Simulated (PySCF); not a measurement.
Gas-phase reaction: SiF₄ + 4 F + C₄H₈ (1-butene) = SiH₄ + 2 CH₂FCF₃

Method: PySCF energies plus ideal-gas RRHO corrections (1 bar). S°(298 K) at PBE0/def2-TZVP differs from the NASA 1993 table for C₄H₈ (1-butene) (-15 J/mol/K); whether the harmonic model or the table's entry is off was not settled. † marks an energy on the PBE0/def2-TZVP geometry and frequencies; other levels use their own. MP2 freezes the core. 6-31G* has spherical d functions here. Open shells (unrestricted): F (multiplicity 2, electronic degeneracy 6); the rest are closed-shell singlets. Spin-orbit splitting is ignored; it lowers the true energy and changes the entropy of F. B3LYP is the form with VWN-RPA correlation. MP2 isn't extrapolated to the basis-set limit; its ΔH°(298 K) is -602.1 kJ in def2-SVP and -537.5 kJ in def2-TZVPP. The harmonic model lacks anharmonicity and excited electronic states, which grow with temperature; levels with a mode under 35 cm⁻¹ are left out. Internal rotation in C₄H₈ (1-butene), CH₂FCF₃ is treated as a harmonic vibration of one conformer, which makes the entropy rough.

```json
[
 {"level": "B3LYP/def2-TZVP†", "ΔE electronic, kJ": "-511", "ΔH°(298 K), kJ": "-520", "ΔS°(298 K), J/K": "-382", "ΔG°(1800 K), kJ": "184"},
 {"level": "BLYP/def2-TZVP†", "ΔE electronic, kJ": "-561", "ΔH°(298 K), kJ": "-571", "ΔS°(298 K), J/K": "-382", "ΔG°(1800 K), kJ": "133"},
 {"level": "HF/6-31G*", "ΔE electronic, kJ": "-83", "ΔH°(298 K), kJ": "-87", "ΔS°(298 K), J/K": "-386", "ΔG°(1800 K), kJ": "631"},
 {"level": "M06-2X/def2-TZVP†", "ΔE electronic, kJ": "-521", "ΔH°(298 K), kJ": "-530", "ΔS°(298 K), J/K": "-382", "ΔG°(1800 K), kJ": "174"},
 {"level": "MP2/def2-SVP†", "ΔE electronic, kJ": "-593", "ΔH°(298 K), kJ": "-602", "ΔS°(298 K), J/K": "-382", "ΔG°(1800 K), kJ": "102"},
 {"level": "PBE/def2-TZVP†", "ΔE electronic, kJ": "-652", "ΔH°(298 K), kJ": "-661", "ΔS°(298 K), J/K": "-382", "ΔG°(1800 K), kJ": "43"},
 {"level": "PBE0/def2-TZVP", "ΔE electronic, kJ": "-544", "ΔH°(298 K), kJ": "-553", "ΔS°(298 K), J/K": "-382", "ΔG°(1800 K), kJ": "151"},
 {"level": "ωB97X-V/def2-TZVP†", "ΔE electronic, kJ": "-568", "ΔH°(298 K), kJ": "-577", "ΔS°(298 K), J/K": "-382", "ΔG°(1800 K), kJ": "127"}
]
```
ΔH° is lowest at PBE/def2-TZVP† and highest at HF/6-31G*. No reference value is set beside these.
